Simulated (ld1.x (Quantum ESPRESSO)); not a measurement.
**Transferability test, PAW potential for astatine (At)**

* Element: At
* Generator: ld1.x (Quantum ESPRESSO) 7.5
* Type: PAW
* Functional: PBE
* Relativity: fully relativistic
* Frozen core: [Xe] 4f14
* Valence charge: 17
* Reference configuration: 5d10 6s2 6p5
* Partial waves: 6s (bound): rcut 1.35, rcutus 1.65 bohr; 6s channel at 0.1 Ry: rcut 1.35, rcutus 1.65 bohr; 6p (bound): rcut 2.30, rcutus 2.60 bohr; 6p channel at 0.9 Ry: rcut 2.30, rcutus 2.60 bohr; 5d (bound): rcut 0.95, rcutus 1.30 bohr; 5d channel at 0.9 Ry: rcut 0.95, rcutus 1.30 bohr
* Local potential: all-electron potential smoothed inside 1.00 bohr (lloc = -1)
* Core correction: Bessel-smoothed model core, default radius (core density twice the valence density)
* Augmentation charge: PSQ, inside the norm-conserving radii

Open shells are filled in proportion to 2j + 1 (rel_dist='average').

Energies are relative to the spin-unpolarised reference configuration 5d10 6s2 6p5; without spin polarisation the order of configurations can differ from experiment. Not all tests gave a result: 1 of 7 tests not solved or not reliable. Left out of the table: 5d10 6s2 6p1 (solver errors, printed error -24.4 eV). The frozen-core shift is the all-electron ΔE with the core orbitals held at their reference shape minus the fully relaxed ΔE.

**Question.** Give the all-electron excitation energy and the error of the potential for: 5d10 6s2 6p4; 5d10 6s2 6p3; 5d10 6s2 6p2; 5d10 6s1 6p5; 5d10 6s1 6p6; 5d9 6s2 6p5.

**Answer.**

```csv
valence configuration,charge,ΔE all-electron (eV),error AE − PS (meV),frozen-core shift (meV)
5d10 6s2 6p4,+1,10.698,+0.1,+0.3
5d10 6s2 6p3,+2,29.632,-0.2,+1.1
5d10 6s2 6p2,+3,57.525,-1.6,+4.3
5d10 6s1 6p5,+1,23.879,+4.7,+1.9
5d10 6s1 6p6,0,12.510,+4.6,+1.0
5d9 6s2 6p5,+1,46.101,-14,+91
```

The ghost test of this file was not conclusive.

Timing: the run behind this took 5.4 s of wall time on one thread (processor not recorded).
